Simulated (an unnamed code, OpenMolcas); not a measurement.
# Calibrating B3LYP/6-31G* (spherical functions) on molecular compounds of Si

The atomisation enthalpy at 298 K in kJ/mol of 7 molecular compounds of Si: x at B3LYP/6-31G* (spherical functions), y from tabulated heats of molecules and atoms (CRC Handbook of Chemistry and Physics, NIST-JANAF tables). Shapes, held fixed at every level: PBE0-D4/def2-TZVP. Computed values hold a harmonic thermal term (PBE0-D4/def2-TZVP) and the atoms' spin-orbit lowering. Programs: OpenMolcas 26.06.

| molecule | x (kJ/mol) | y (kJ/mol) |
| --- | --- | --- |
| SiH2Br2 (dibromosilane) | 1237 | 1300 |
| SiH3Cl (chlorosilane) | 1319 | 1367 |
| SiH2Cl2 (dichlorosilane (DCS)) | 1363 | 1449 |
| SiH2F2 (SMILES F[SiH2]F) | 1755 | ? |
| SiH3(SiH3) (disilane) | 2105 | 2128 |
| Si(CH3)Cl3 (methyltrichlorosilane) | 2627 | 2714 |
| Si(CH3)F3 (methyltrifluorosilane) | 3247 | 3292 |

Q: Fit y = c + s·x to the known rows and predict y for SiH2F2.

A: 
1. Means of the 6 rows: x = 1983.00, y = 2041.7.
2. Σ(Δx)² = 3409128, Σ(Δx·Δy) = 3392652, so the slope is 3392652/3409128 = 0.99517.
3. Intercept: 2041.7 − (0.99517) × 1983.00 = 68.3. The largest residual of the fit is 35.
4. SiH2F2: 68.3 + 0.99517 × 1755 = 1815 kJ/mol.

The tabulated heats give 1836 kJ/mol, so the prediction is off by -21 kJ/mol, within the largest residual. Uncorrected, B3LYP/6-31G* (spherical functions) misses SiH2F2 by -81 kJ/mol, and the other rows by 59 on average. With references in doubt, neither the misses nor the line can be laid on the level alone. Left out in turn, the other rows are missed by 27 kJ/mol on average, so much of the error is systematic among these molecules. The heats of SiH3Cl (chlorosilane), SiH2Cl2 (dichlorosilane (DCS)) come from older tables and can be uncertain by 10 kJ/mol or more. The tabulated values of SiH2Br2, SiH2F2, SiH3(SiH3), Si(CH3)Cl3, Si(CH3)F3 are in doubt (older tables, estimates, or at odds with other calculations) and kept here. Relativity is left out for Br.

Wall-clock times: PBE0-D4/def2-TZVP vibrational analysis in the unnamed code (7 runs, 5 to 8 atoms), 4.1 to 96 s each on 2 to 4 threads. They ran on various AMD EPYC, Arm Neoverse and Intel Xeon processors (where recorded). Each time covers all that its run computed. Some hosts were shared, and one program was a development build of the unnamed code.
